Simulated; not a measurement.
Task: The mean radii <r> (bohr) of the occupied orbitals of an atom or ion are listed with their occupations. Method: scalar-relativistic Kohn-Sham, AM05, spin-polarised, spherical densities, point nucleus; computed with a radial shooting solver on a logarithmic mesh with Libxc functionals.

| orbital | occ. | <r> |
|---|---|---|
| 1s up | 1 | 0.01197 |
| 1s down | 1 | 0.01197 |
| 2s up | 1 | 0.05023 |
| 2s down | 1 | 0.05023 |
| 2p up | 3 | 0.04813 |
| 2p down | 3 | 0.04813 |
| 3s up | 1 | 0.1300 |
| 3s down | 1 | 0.1300 |
| 3p up | 3 | 0.1364 |
| 3p down | 3 | 0.1364 |
| 3d up | 5 | 0.1247 |
| 3d down | 5 | 0.1247 |
| 4s up | 1 | 0.2791 |
| 4s down | 1 | 0.2791 |
| 4p up | 3 | 0.3049 |
| 4p down | 3 | 0.3049 |
| 4d up | 5 | 0.3150 |
| 4d down | 5 | 0.3150 |
| 4f up | 7 | 0.3047 |
| 4f down | 7 | 0.3047 |
| 5s up | 1 | 0.5659 |
| 5s down | 1 | 0.5656 |
| 5p up | 3 | 0.6434 |
| 5p down | 3 | 0.6430 |
| 5d up | 5 | 0.7436 |
| 5d down | 5 | 0.7432 |
| 6s up | 1 | 1.249 |
| 6s down | 1 | 1.251 |
| 6p up | 3 | 1.603 |
| 6p down | 3 | 1.604 |
| 5f up | 7 | 1.115 |
| 5f down | 5 | 1.120 |
| 7s up | 1 | 3.448 |

Name the element and its charge. Open shells, if any, are filled with parallel spins first.

Result: Z = 100, fermium, charge +1: Fm+ in [Rn] 5f12 7s1. The 1s radius gives Z: for a bare nucleus <r> = (2 gamma + 1)/(2Z) with gamma = sqrt(1 - (Z/c)^2), 0.01184 bohr for Z = 100, and screening makes it slightly larger (0.01197 here). The occupations add up to 99, and the charge is Z minus that.

Cost: the calculation behind this needed 0.61 s (wall time) on one thread (processor not recorded).
